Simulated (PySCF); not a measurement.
**Hg(II) with different ligands**

Computed with PySCF 2.14.0, BP86, def2-SVP on the ligands, density fitting, scalar-relativistic core potentials, no spin-orbit coupling, vacuum. The metal has def2-SVP with ECP60. Each complex is relaxed within the symmetry of a template of the same shape. Distances are means of the shortest metal–ligand contacts, charges and spins Mulliken's; removal energies are rigid, with the ligand's formal charge and no counterpoise, so too large; for an anion taken off a cation in vacuum most of it is the attraction of opposite charges, and multiply charged cations can part far more cheaply with an electron moved from ligand to metal. Ligands: NC cyanide bound by N.

```
 complex  point group  M–first ligand (Å)  charge on M (e)  HOMO–LUMO gap (eV)  removal of one first-named ligand (eV)  strongest infrared band, degenerate modes summed (cm⁻¹)   unstable modes (below −25 cm⁻¹)
Hg(BH4)2          C2h               1.834             0.35                5.24                                    9.03                                                     1800  0 (lowest -6 cm⁻¹, within noise)
    HgF2          D∞h               1.936             0.73                4.54                                   12.75                                                      641                                 0
```

What does the calculation give for Hg(NC)2?

point group: D∞h, M–first ligand (Å): 1.974, charge on M (e): 0.66, HOMO–LUMO gap (eV): 4.51, removal of one first-named ligand (eV): 9.65, strongest infrared band, degenerate modes summed (cm⁻¹): 2093, unstable modes (below −25 cm⁻¹): 0.
```xyz
5

Hg    0.0000    0.0000    0.0000
N     0.0000    0.0000    1.9743
C     0.0000    0.0000    3.1679
N     0.0000    0.0000   -1.9743
C     0.0000    0.0000   -3.1679
```

Members with unstable modes aren't minima as they stand: saddle points kept by symmetry or, where the modes are soft, flat surfaces and noise. Moved off a saddle point of the template and relaxed again: Hg(BH4)2. One start shape was tried for each, so a minimum needn't be the lowest isomer.

Time and hardware: 12 timed runs behind this (inputs of 3 to 11 atoms) took 0.6 s to 3.5 min of wall time each (median 6.3 s), on 2 threads of Arm Neoverse V1 or Intel Xeon Platinum 8259CL (Skylake/Cascade Lake). The hosts were shared with other jobs, which can slow a run.
